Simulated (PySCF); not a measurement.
Lowest empty level (eV) of eight compounds of closed-shell metals: PBE beside HF, computed with PySCF for isolated molecules in the bases named; differences from unrounded values. The eight are the first of their class met in an unordered collection, after screening for sound electronic states; none was chosen by its value. Each molecule has one DFT geometry for both levels.

```json
[
 {"molecule": "Al(H)(OH)2(MeCN) (C2H6AlNO2), SMILES CC#N.[AlH]([OH])[OH] (of its parts, which are bonded in the computed structure), neutral, multiplicity 1", "basis": "def2-TZVP", "HF": "2.53", "PBE": "-1.84", "difference": "-4.37"},
 {"molecule": "Cl2GaHSe, SMILES [Cl][Ga]([Cl])[SeH]", "basis": "def2-TZVP", "HF": "1.60", "PBE": "-2.62", "difference": "-4.22"},
 {"molecule": "Zn(NH2)(GeH3) (GeH₅NZn), SMILES [NH2][Zn][GeH3]", "basis": "def2-TZVPD", "HF": "0.97", "PBE": "-1.48", "difference": "-2.45"},
 {"molecule": "C2H7AlFN, SMILES C[CH2][Al]([NH2])[F]", "basis": "def2-TZVP", "HF": "2.56", "PBE": "-0.85", "difference": "-3.41"},
 {"molecule": "Be(Me)(NMe2) (C₃H₉BeN), SMILES [CH3][Be][N](C)C", "basis": "def2-TZVP", "HF": "1.68", "PBE": "-0.52", "difference": "-2.20"},
 {"molecule": "Al(GeH3)(OH)2 (AlGeH5O2), SMILES [OH][Al]([GeH3])[OH]", "basis": "def2-TZVP", "HF": "2.12", "PBE": "-1.34", "difference": "-3.46"},
 {"molecule": "Zn(SeH)2 (H2Se2Zn), SMILES [SeH][Zn][SeH]", "basis": "def2-TZVPD", "HF": "1.09", "PBE": "-2.11", "difference": "-3.20"},
 {"molecule": "Al(F)(Me)(vinyl) (C3H6AlF), SMILES [Al]([CH3])([F])[CH]=C", "basis": "def2-TZVP", "HF": "1.94", "PBE": "-2.08", "difference": "-4.02"}
]
```

PBE lies below HF in 8 and above it in 0 of the eight; the mean signed difference is -3.42 and the largest -4.37 eV.
